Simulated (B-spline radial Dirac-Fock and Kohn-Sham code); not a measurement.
Calculated with a radial finite-basis atomic code, using Dirac-Fock energy differences between relaxed states, corrected for Breit and QED terms. Free atoms and ions in their tabulated ground configurations, energies from the vacuum level.

Question: Order these levels by binding energy, lowest first.
A. Si³⁺ 2p3/2
B. Th⁴⁺ 5d5/2
C. Fm⁵⁺ 5d5/2
D. Hg³⁺ 4f7/2
E. Am⁷⁺ 6p
F. Hs²⁺ 5d5/2

Answer: E (112.6 eV), B (130.9 eV), D (141.5 eV), A (147.8 eV), C (214.5 eV), F (249.2 eV).

Question: Order these levels by binding energy, lowest first.
A. Db²⁺ 5d5/2
B. Fr⁴⁺ 5d3/2
C. Tl⁶⁺ 5p3/2
D. Mg 2s
E. Pb 4f7/2
F. Cs⁴⁺ 4d3/2

Answer: D (97.82 eV), B (109.5 eV), F (129.3 eV), E (143.4 eV), C (165.1 eV), A (209.8 eV).

Question: Order these levels by binding energy, lowest first.
A. Th⁶⁺ 4d5/2
B. Dy⁶⁺ 4s
C. Th⁵⁺ 4d3/2
D. Mo⁷⁺ 3s
E. Sg⁶⁺ 5s
F. Pm⁴⁺ 3d3/2

Answer: B (520.2 eV), D (631.4 eV), E (681.0 eV), A (755.7 eV), C (777.8 eV), F (1116.7 eV).
